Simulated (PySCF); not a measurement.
Predicted microwave data (PBE0-D3(BJ)/def2-SVP geometry optimisation, gas phase in PySCF) for one isomer of C3H10AlN:

| Quantity | Value |
| --- | --- |
| Rotational constants | A = 6779, B = 2269, C = 1900 MHz |
| Dipole components | \|μa\| = 2.78 D, \|μb\| = 4.52 D, \|μc\| = 0.72 D |
| Inertial defect | -31.30 u·Å² |
| κ | -0.85 |

Problem. Which structure is it? (One computed conformer of each.)
A. `[CH2:1]=[CH:2][CH2:3][AlH2-:4][NH3+:5]` with C1–C2–C3–Al4 -96°, C2–C3–Al4–N5 46°
B. `[NH3+:1][AlH2-:2][CH:3]1[CH2:4][CH2:5]1` with N1–Al2–C3–C4 -132°
C. `[CH3:1]/[CH:2]=[CH:3]\[AlH2-:4][NH3+:5]` with C2–C3–Al4–N5 179°

Solution. B. It is [NH3+][AlH2-][CH]1CC1, an asymmetric top, point group C1. The candidates at the same level (rigid rotor, commonest isotopes):

```
                SMILES  A (MHz)  B (MHz)  C (MHz)  μa (D)  μb (D)  μc (D)  Δ (u·Å²)  point group                        rotor
 [NH3+][AlH2-][CH]1CC1     6779     2269     1900    2.78    4.52    0.72    -31.30           C1               asymmetric top
 C=C[CH2][AlH2-][NH3+]     5167     2646     1949    0.64    4.09    0.49    -29.52           C1               asymmetric top
C/C=[CH]\[AlH2-][NH3+]     9167     1695     1487    4.25    3.00    0.06    -13.41           Cs  near-prolate asymmetric top
```

`C=C[CH2][AlH2-][NH3+]` has A 24 % too low; `C/C=[CH]\[AlH2-][NH3+]` has A 35 % too high. No structure here is proved a minimum.

Time and hardware: 3 timed runs behind this (PBE0-D3(BJ)/def2-SVP geometry optimisation; inputs of 15 atoms) took 31 to 84 s of wall time each, on one thread of Arm Neoverse V1 or Intel Xeon 6975P-C. The hosts were shared with other jobs.
